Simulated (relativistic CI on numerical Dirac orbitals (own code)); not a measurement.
## What each ingredient does to the levels of Lr LVII

Base calculation: Dirac-Coulomb-Breit CI, KLI orbitals optimised for each configuration, a model potential for QED, unscaled Slater integrals.

Configurations in the expansion (outside the closed core [Ar] 3d10): 4s2 4p6 4d10 4f, 4s2 4p6 4d9 4f2, 4s2 4p5 4d10 4f2, 4s2 4p6 4d10 5s, 4s2 4p6 4d10 5p, 4s 4p6 4d10 4f2, 4s2 4p6 4d9 4f 5s, 4s2 4p6 4d10 5d, 4s2 4p6 4d9 4f 5p, 4s2 4p6 4d10 5f, 4s2 4p6 4d10 5g, 4s2 4p5 4d10 4f 5s, 4s2 4p6 4d10 6s, 4s2 4p6 4d9 4f 5f, 4s2 4p6 4d10 6p, 4s2 4p6 4d10 6d, 4s2 4p6 4d10 6f, 4s 4p6 4d10 5s2, 4s2 4p6 4d10 7s, 4s2 4p6 4d10 7p, 4s 4p6 4d10 4f 5p, 4s 4p6 4d10 5p2, 4s2 4p6 4d10 8s, 4p6 4d10 4f3, 4p6 4d9 4f4, 4p5 4d10 4f4, 4p6 4d9 4f3 5s. Double excitations out of closed p, d and f shells are left out; levels of such configurations are missing from the list, as are those of other unlisted configurations, and high levels can miss mixing partners. These lack a partner that the ground configuration has and come out too high: 4s2 4p6 4d9 4f 5p, 4s2 4p5 4d10 4f 5s, 4s2 4p6 4d9 4f 5f.

Variants: (1) QED terms removed; (2) configuration mixing switched off. Shifts of the energy above 4s2 4p6 4d10 4f 2F°_5/2, in eV, for the lowest level and the first level of each name with at least 55 % of one term (blank where a level changes its place among those of its configuration and J or its character, or is not in the variant):

```json
{"Level": "4s2 4p6 4d10 4f 2F°_5/2", "Base": "0.000", "Δ(1)": "0.000", "Δ(2)": "0.000"}
{"Level": "4s2 4p6 4d10 4f 2F°_7/2", "Base": "29.426", "Δ(1)": "-0.095", "Δ(2)": "0.000"}
{"Level": "4s2 4p6 4d9 4f2 4F_3/2", "Base": "339.012", "Δ(1)": "+0.230", "Δ(2)": "-0.159"}
{"Level": "4s2 4p6 4d9 4f2 4K_15/2", "Base": "370.571", "Δ(1)": "+0.141", "Δ(2)": "-0.227"}
{"Level": "4s2 4p6 4d9 4f2 2L_17/2", "Base": "377.363", "Δ(1)": "+0.138", "Δ(2)": "-0.218"}
{"Level": "4s2 4p6 4d9 4f2 2D_3/2", "Base": "378.842", "Δ(1)": "+0.142", "Δ(2)": "-0.140"}
{"Level": "4s2 4p6 4d9 4f2 2K_15/2", "Base": "390.222", "Δ(1)": "+0.132", "Δ(2)": "-0.214"}
{"Level": "4s2 4p6 4d9 4f2 2I_13/2", "Base": "392.085", "Δ(1)": "+0.133", "Δ(2)": "-0.122"}
{"Level": "4s2 4p6 4d9 4f2 4K_17/2", "Base": "400.002", "Δ(1)": "+0.050", "Δ(2)": "-0.224"}
{"Level": "4s2 4p6 4d9 4f2 2F_7/2", "Base": "402.878", "Δ(1)": "+0.049", "Δ(2)": "-0.196"}
```

At this charge energies of transitions that change n are usually good to better than 1 %, and those within a shell (Δn = 0) to a few per cent.

Ionisation energy from the two ground configurations alone: base 3307.31 eV. The NIST ASD value (theoretical) is 3250 eV.

LS names give the leading component of a level, which can be under half, so a name can repeat, a term be missing and a line seem to break the LS rules.

Timing: 3 timed runs behind this took 3.5 to 5 s of wall time each, on one thread of Intel Xeon Platinum 8259CL (Skylake/Cascade Lake). The hosts were shared, so the times are rough.
